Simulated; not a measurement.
Someone proposes this structure and relaxes it. [GeHF4]−, start shape: square pyramidal, F at the apex, trans F/F, F/H.

```xyz
6

Ge     0.0000    -0.0412    -0.0570
F      0.0000    -0.0412     1.6616
F      1.6810    -0.0412    -0.4143
F      0.0000     1.6398    -0.4143
F     -1.6810    -0.0412    -0.4143
H      0.0000    -1.4752    -0.3618
```
Charge -1, spin multiplicity 1.

Calculation: B3LYP (VWN5)/def2-TZVPD, restricted.

After 7 energy evaluations the energy has fallen by 61.8 kJ/mol and the intended bonds are there, in a shape that is trigonal bipyramidal, trans F/F. The end point (C2v): minimum.

Final distances Ge1–F2 1.768 Å, Ge1–F3 1.831 Å, Ge1–F4 1.768 Å, Ge1–F5 1.831 Å, Ge1–H6 1.545 Å; angles at Ge1 90, 90, 90, 90, 91, 91, 114, 123, 123, 179°.

Bonds are judged by distance (1.2 times the sum of covalent radii, 1.32 for bridging hydrogen, 1.5 where pieces are held stiffly; atoms across a flat four-ring of two O, N, S or halogen bridges, and doubly bridged s-block atoms, are not joined).
